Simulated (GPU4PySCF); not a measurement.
Computed IR spectrum (relative IR intensity) of a molecule C9H14O3Si. The structure is a stationary point at ωB97X-D3(BJ)/def2-TZVP. The values are those of a single conformer. All values below come from ωB97X-D3(BJ)/def2-TZVP (GPU4PySCF). Frequencies are harmonic and unscaled.

Lines under 2 % of the strongest are left out, and lines within 2 cm⁻¹ are merged.

| ν (cm⁻¹) | relative intensity |
|---|---|
| 177 | 3.6 |
| 299 | 2.0 |
| 396 | 2.2 |
| 495 | 20 |
| 503 | 5.7 |
| 683 | 3.0 |
| 724 | 8.7 |
| 771 | 7.3 |
| 779 | 28 |
| 856 | 18 |
| 860 | 34 |
| 1135 | 100 |
| 1141 | 61 |
| 1171 | 20 |
| 1218 | 11 |
| 1221 | 40 |
| 1229 | 4.5 |
| 1483 | 3.2 |
| 1508 | 4.2 |
| 1511 | 2.2 |
| 3035 | 22 |
| 3042 | 15 |
| 3098 | 15 |
| 3106 | 7.6 |
| 3138 | 21 |
| 3212 | 4.6 |
| 3220 | 3.5 |

### Question
Identify the compound among the candidates.
A) COC(=O)c1ccoc1[Si](C)(C)C
B) COC(=O)c1coc([Si](C)(C)C)c1
C) CO[Si](OC)(OC)c1ccccc1
D) C#C/C(C=C)=C\[Si](OC)(OC)OC

### Answer
C, CO[Si](OC)(OC)c1ccccc1
